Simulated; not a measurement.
Stepwise reaction of `N#[C][SnH]([Cl])[Cl]` with hydrogen, as a gas-phase model of exchange steps in deposition or etching. ΔE in kJ/mol; ΔG adds harmonic PBE0-D4 terms to CCSD(T)/CBS, at 1 bar.

Isolated molecules relaxed with PBE0-D4/def2-TZVP; ΔE leaves out vibrations. CCSD(T)/CBS adds triple-zeta CCSD(T) − MP2 to the extrapolated MP2 energy (def2 sets, frozen cores). This one scheme is used for every species. DFT in def2-TZVPP. B3LYP here is the variant with VWN-RPA as its local correlation; programs differ in this. def2 core potentials past Kr. For Sn outer-core shells are correlated without core-valence functions, which leaves a few kJ/mol of doubt a bond.

| step | reaction | PBE-D4 | B3LYP-D4 | ωB97M-V | CCSD(T)/CBS | ΔG(500 K) |
| --- | --- | --- | --- | --- | --- | --- |
| 1 | `N#[C][SnH]([Cl])[Cl]` + H₂ → `N#[C][SnH2][Cl]` + HCl | 61.2 | 61.7 | 58.3 | 63.3 | 56.2 |
| 2 | `N#[C][SnH2][Cl]` + H₂ → `N#[C][SnH3]` + HCl | 61.5 | 63.1 | 60.0 | 65.2 | 62.8 |

Question: By hand: ΔE of the 2 steps together at CCSD(T)/CBS.

Answer: (63.3) + (65.2) = 128.5 kJ/mol, or 64.2 kJ/mol a step.

In ΔE the steps differ by no more than 1.9 kJ/mol. All are uphill at CCSD(T)/CBS. ΔG lies between 56.2 and 62.8 kJ/mol a step. PBE-D4 differs from CCSD(T)/CBS by -3.7 to -2.1 kJ/mol a step. Only this route is followed, and other bonds may react first. Isolated molecules leave out the surface, adducts and barriers. Largest T1 diagnostic: 0.014.

Wall times of runs on species here (2 to 6 atoms): PBE-D4/def2-TZVPP single point (5 runs), 0.1 to 2.4 s each; B3LYP-D4/def2-TZVPP single point (5 runs), 0.1 to 4.7 s each; PBE0-D4/def2-TZVP relaxation (5 runs), 0.15 to 23 s each; PBE0-D4/def2-TZVP vibrational analysis (5 runs), 0.15 s to 1.8 min each. They ran on 2 to 4 threads of Arm Neoverse V1 (where recorded). Some hosts were shared, and the program was a development build.
